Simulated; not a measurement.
Reactions of C3H8O3Si, SMILES `CO[SiH2]OC(C)=O`.

Isolated molecules relaxed with PBE0-D4/def2-TZVP; ΔE leaves out vibrations. CCSD(T)/CBS is the MP2 limit (def2-TZVPP, def2-QZVPP) plus CCSD(T) − MP2 in def2-TZVPP, frozen cores. This one scheme is used for every species. DFT in def2-TZVPP. B3LYP here is the variant with VWN-RPA as its local correlation; programs differ in this. Each species was taken in one conformer, which may not be the lowest.

| reaction | B3LYP-D4 (kcal/mol) | MP2/CBS(def2) (kcal/mol) |
| --- | --- | --- |
| `CO[SiH2]OC(C)=O` + `[SiH3]S` → `CO[SiH2]S[SiH3]` + acetic acid | 5.4 | 4.3 |
| `CO[SiH2]OC(C)=O` + `O[SiH](O)O` → `CO[SiH2]O[SiH](O)O` + acetic acid | -8.6 | -7.7 |
| `CO[SiH2]OC(C)=O` + CH₃OH → `CO[SiH2]OC` + acetic acid | -3.8 | -3.2 |
| `CO[SiH2]OC(C)=O` + ethanol → `CCO[SiH2]OC` + acetic acid | -4.2 | -3.6 |

**Question.** Give the CCSD(T)/CBS values in the same order. (An estimate is asked.)

**Answer.** Computed: 5.5, -7.8, -3.0, -3.4 kcal/mol.

Largest T1 diagnostic: 0.015, for `CC(=O)O`.

Wall time of a run on species here: CCSD(T)/def2-QZVPP single point, 87 s. It ran on 2 threads (processor not recorded). Development build of the program.
